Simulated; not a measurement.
Values are calculated unless marked as measured or tabulated.
Am XXIII, 73 electrons, occupied as [Xe] 4f14 5d5. Code: a radial shooting solver on a logarithmic mesh with Libxc functionals. Model: scalar-relativistic Kohn-Sham, LB94 model potential, spin-polarised, spherical densities, finite nucleus; open shells are filled with parallel spins first (spin-orbit coupling, left out, can overturn this in heavy ions); Fermi nuclear charge, rms radius 5.9048 fm. Some entries of the table are withheld. Estimate them.

orbital,occ.,eigenvalue (eV),<r> (bohr)
1s down,1,-126310.9,0.01299
1s up,1,-126310.8,0.01299
2s up,1,-24365.04,0.05451
2s down,1,-24364.59,0.05451
2p up,3,-20121.42,0.05122
2p down,3,-20121.06,0.05122
3s up,1,-6612.659,0.1407
3s down,1,-6612.079,0.1407
3p up,3,-5443.284,0.1455
3p down,3,-5442.729,0.1455
3d up,5,-4475.460,0.1325
3d down,5,-4474.468,0.1325
4s up,1,-2094.688,0.3033
4s down,1,-2093.444,0.3034
4p up,3,-1712.773,0.3274
4p down,3,-1711.903,0.3277
4d up,5,-1344.392,0.3380
4d down,5,-1343.744,0.3384
4f up,7,-961.3220,0.3286
4f down,7,-960.8652,0.3289
5s up,1,(1),0.6057
5s down,1,(2),0.6036
5p up,3,-715.8325,(3)
5p down,3,-714.5042,(4)
5d up,5,-582.2788,(5)
5d down,0,-580.0260,(6)

Answer. 
(1) 5s up eigenvalue (eV): -844.5361
(2) 5s down eigenvalue (eV): -844.3833
(3) 5p up <r> (bohr): 0.6697
(4) 5p down <r> (bohr): 0.6670
(5) 5d up <r> (bohr): 0.7392
(6) 5d down <r> (bohr): 0.7360

Run time: the run behind this took 0.34 s of wall time on one thread (processor not recorded).
